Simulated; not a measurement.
A set of 12 reactions (ligand exchange), with CCSD(T)/CBS values in kJ/mol:

```
                                                                           reaction     ΔE
                                `[CH3][GeH2][SeH]` + H₂S → `[CH3][GeH2][SH]` + H₂Se   14.4
                                 `N[SiH2]N[SiH2]O` + HCl → `O[SiH2]N[SiH2]Cl` + NH₃  -49.3
                              `BN[SiH2][SiH3]` + `CC=N` → `BN=CC` + `N[SiH2][SiH3]`   22.0
                 `N[SiH](F)F` + `[NH2][GeH2][OH]` → `[NH2][GeH2][O][SiH](N)F` + H–F    9.3
                                                `CB(N)CCl` + H–F → `CB(F)CCl` + NH₃  -10.8
                      `[OH][GeH]([SH])[CH2]F` + NH₃ → `[NH2][GeH]([OH])[SH]` + `CF`  -40.3
                                                     `CCOBF` + HCl → `CCOBCl` + H–F   51.6
            `C[SiH](Cl)N[SiH2]Cl` + `C[SiH2]N` → `C[SiH2]N[SiH2]Cl` + `C[SiH](N)Cl`   -6.9
                            `C#C[SiH2][AlH][Cl]` + H–F → `F[SiH2][AlH][Cl]` + `C#C`  -74.4
                                        `O=C1O[SiH]1F` + NH₃ → `N[SiH]1OC1=O` + H–F   53.3
                `C[SiH](Cl)[NH][AlH2]` + `CB[TeH]` → `CB[Te][AlH2]` + `C[SiH](N)Cl`   -2.5
`[CH3][AlH][Te][SiH3]` + `[OH][GeH2][F]` → `[F][GeH2][O][SiH3]` + `[CH3][AlH][TeH]`  -34.1
```

Computed with an electronic-structure code on PBE0-D4/def2-TZVP structures; ΔE is electronic, products minus reactants. CCSD(T)/CBS is the MP2 limit (def2-TZVPP, def2-QZVPP) plus CCSD(T) − MP2 in def2-TZVPP, frozen cores. This one scheme is used for every species. Functionals use def2-TZVPP. B3LYP here is the variant with VWN-RPA as its local correlation; programs differ in this. def2 core potentials past Kr. For Ge, Se, Te outer-core shells are correlated without core-valence functions, which leaves a few kJ/mol of doubt a bond. Scalar relativity is left out up to krypton. One conformer a species, not always the lowest.

Task: Give the mean, mean absolute and largest difference (level minus CCSD(T)/CBS, kJ/mol) for: r2SCAN-D4, ωB97X-V, PBE, r2SCAN, PBE0, B3LYP, HF/def2-TZVPP, MP2/def2-TZVPP, SCS-MP2/def2-TZVPP, CCSD(T)/def2-TZVPP, HF/def2-QZVPP, SCS-MP2/def2-QZVPP, HF/CBS(def2), CCSD/CBS(def2). (An estimate is asked.)

Result: The calculation gave: 
```json
{"level": "r2SCAN-D4", "mean": "-0.7", "mean absolute": "4.4", "largest": "-14.7"}
{"level": "ωB97X-V", "mean": "-0.5", "mean absolute": "3.3", "largest": "-8.2"}
{"level": "PBE", "mean": "0.2", "mean absolute": "6.5", "largest": "-19.5"}
{"level": "r2SCAN", "mean": "-0.8", "mean absolute": "4.9", "largest": "-15.0"}
{"level": "PBE0", "mean": "-0.5", "mean absolute": "4.6", "largest": "-12.2"}
{"level": "B3LYP", "mean": "-0.8", "mean absolute": "7.7", "largest": "15.8"}
{"level": "HF/def2-TZVPP", "mean": "-3.2", "mean absolute": "12.0", "largest": "-27.7"}
{"level": "MP2/def2-TZVPP", "mean": "0.1", "mean absolute": "1.4", "largest": "5.0"}
{"level": "SCS-MP2/def2-TZVPP", "mean": "0.0", "mean absolute": "3.1", "largest": "-7.7"}
{"level": "CCSD(T)/def2-TZVPP", "mean": "0.6", "mean absolute": "2.5", "largest": "-5.5"}
{"level": "HF/def2-QZVPP", "mean": "-3.2", "mean absolute": "12.7", "largest": "-29.8"}
{"level": "SCS-MP2/def2-QZVPP", "mean": "-0.4", "mean absolute": "2.3", "largest": "-5.4"}
{"level": "HF/CBS(def2)", "mean": "-3.2", "mean absolute": "12.8", "largest": "-30.1"}
{"level": "CCSD/CBS(def2)", "mean": "-0.3", "mean absolute": "1.8", "largest": "-4.4"}
```

The largest T1 diagnostic in the set is 0.017, for `O=C1O[SiH]1F` (customary mark 0.02).

CCSD(T)/CBS is a level of theory with its own doubt, and the functionals carry their triple-zeta basis error, so these figures describe this set and don't rank the functionals.

Wall-clock times of runs on species here (2 to 13 atoms): PBE0-D4/def2-TZVPP single point (39 runs), 0.15 to 7.5 s each on 2 to 4 threads, plus one NVIDIA H100 GPU for 2 of the runs; r2SCAN-D4/def2-TZVPP single point (39 runs), 0.45 to 12 s each on 2 to 4 threads, plus one NVIDIA H100 GPU for 2 of the runs; CCSD(T)/def2-QZVPP single point (11 runs), 0.75 to 20 s each on 2 threads, plus one NVIDIA H100 GPU for 4 of the runs; MP2/def2-QZVPP single point (28 runs), 4.3 to 40 s each on 2 to 4 threads, plus one NVIDIA H100 GPU for 2 of the runs; CCSD(T)/def2-TZVPP single point (39 runs), 0.25 s to 5.3 min each on 2 to 4 threads, plus one NVIDIA H100 GPU for 7 of the runs; PBE0-D4/def2-TZVP vibrational analysis (29 runs), 1.2 s to 4.1 min each on 2 to 4 threads, plus one NVIDIA H100 GPU for one of the runs. They ran on various AMD EPYC, Arm Neoverse and Intel Xeon processors (where recorded). Some hosts and some GPUs were shared, and the program was a development build.
